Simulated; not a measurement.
**Which isomer of CH3ClFSi− gives these data?**

These gas-phase data were calculated for one isomer of CH3ClFSi− at PBE0-D3(BJ)/def2-SVPD (harmonic, unscaled wavenumbers; equilibrium rotational constants with average atomic masses):

- rotational constants: 6.415, 3.081, 2.285 GHz
- all wavenumbers above 1500 cm⁻¹: 3213, 3119, 2201

Candidates:

(1) `F[SiH2][CH-]Cl`, a singlet
(2) `[CH2-][Si@H](F)Cl`, a singlet
(3) `C[Si-](F)Cl`, a singlet

Task: Assign the data to one candidate and say why.

Result: Candidate (2). The band at 2201 cm⁻¹ lies where the Si–H stretch is expected; (3) has no mode between 2000 and 2380 cm⁻¹. 1 mode lies between 2000 and 2380 cm⁻¹, one for each Si–H bond, while (1) has 2.

The same quantities for all candidates:

```tsv
	rotational constants (GHz)	wavenumbers above 1500 cm⁻¹	E above the lowest, PBE0-D3(BJ)/def2-SVPD (kcal/mol)
(1)	11.66, 1.913, 1.752	3180, 2161, 2149	56.7
(2)	6.415, 3.081, 2.285	3213, 3119, 2201	15.5
(3)	5.873, 3.068, 2.4	3121, 3103, 3005	0.0
```

Harmonic stretches to hydrogen usually lie a few per cent above observed fundamentals. Each candidate is one conformer. Programs: an electronic-structure code.

Timing: 6 timed runs behind this (inputs of 7 atoms) needed 14 to 61 s of wall time each (median 55 s), on 2 threads of Arm Neoverse V2. Launch command: `dft run input.yaml --threads 2 --pin off --max-ram 4350MiB --events-out events.jsonl --progress --plain --runs-dir runs`. The hosts were shared, and the program was a development build.
